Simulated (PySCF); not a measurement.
SiEt2(OiPr)2, C10H24O2Si.
Cartesian coordinates in Å at the PBE0-D3(BJ)/def2-SVP level; atoms count from 1:
```
atom  x, y, z in Å
Si1    0.710   -0.052    0.266
C2     1.062   -0.193    2.101
C3     1.128   -1.618    2.648
H4     0.263    0.367    2.620
H5     1.997    0.355    2.314
H6     1.256   -1.631    3.742
H7     0.207   -2.171    2.409
H8     1.968   -2.183    2.216
C9     2.133   -0.557   -0.842
C10    2.409   -2.057   -0.922
H11    3.029   -0.014   -0.494
H12    1.917   -0.149   -1.844
H13    3.210   -2.288   -1.641
H14    2.719   -2.469    0.051
H15    1.511   -2.614   -1.231
O16    0.382    1.526   -0.173
C17   -0.593    2.349    0.442
C18   -1.415    3.016   -0.646
C19    0.093    3.357    1.347
H20   -1.274    1.726    1.058
H21   -0.761    3.623   -1.291
H22   -2.188    3.669   -0.215
H23   -1.909    2.262   -1.276
H24    0.672    2.847    2.132
H25    0.787    3.976    0.759
H26   -0.640    4.018    1.834
O27   -0.639   -1.009    0.043
C28   -1.640   -0.972   -0.951
C29   -2.442   -2.254   -0.838
C30   -1.070   -0.768   -2.346
H31   -2.315   -0.120   -0.731
H32   -1.802   -3.121   -1.061
H33   -3.291   -2.255   -1.538
H34   -2.829   -2.370    0.184
H35   -0.527    0.187   -2.413
H36   -0.378   -1.585   -2.605
H37   -1.876   -0.753   -3.095
```

The closed-shell ground state was solved at several levels (PySCF, density fitting, gas phase, non-relativistic).

```csv
level,basis functions,HOMO (eV),LUMO (eV),gap (eV),dipole (D)
B3LYP/def2-SVPD,462,-7.12,0.25,7.37,0.74
KT2/pcSseg-1,348,-6.08,0.07,6.15,0.74
```

**Question.** Estimate the row for PBE0/pcSseg-1, a basis of 348 functions; the other rows only guide the guess.

**Answer.** HOMO -7.33 eV, LUMO 1.08 eV, gap 8.41 eV, dipole 0.82 D.

**Question.** Over all these levels, which gives the widest orbital gap and which the narrowest?

**Answer.** PBE0/pcSseg-1 (global hybrid, 25 % exact exchange) has the widest, 8.41 eV, and KT2/pcSseg-1 (GGA) the narrowest, 6.15 eV. The two share the basis. From the narrowest to the widest the HOMO moves by -1.25 eV and the LUMO by +1.01 eV.

**Question.** How far do the dipole and the HOMO energy spread over the levels?

**Answer.** The dipole runs from 0.74 to 0.82 D (mean 0.77 D) and the HOMO from -7.33 to -6.08 eV.

One conformer stands for the species.

Wall time of the runs with 37 atoms in the input: KT2/pcSseg-1 NMR shielding, 2 min; PBE0/pcSseg-1 NMR shielding, 2.1 min; TDDFT B3LYP/def2-SVPD, 3.7 min. They ran on 2 threads of AMD EPYC 7R43. This isn't a like-for-like benchmark. The hosts were shared with other jobs.
